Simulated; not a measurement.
Species: H2AlS, SMILES `[AlH2][S+]` (charge 1, multiplicity 3).

### Question
Give a relaxed geometry from B3LYP-D3(BJ)/def2-TZVP.

### Answer
This is not unique; one that fits is the end point of this relaxation (other conformers can exist; outside a Z-matrix the atoms follow the SMILES, hydrogens last).
Bonded distances (Å): Al1–S2 2.425, Al1–H3 1.558, Al1–H4 1.558. Bond angles (°): S2–Al1–H3 106.7, S2–Al1–H4 106.7, H3–Al1–H4 146.6.
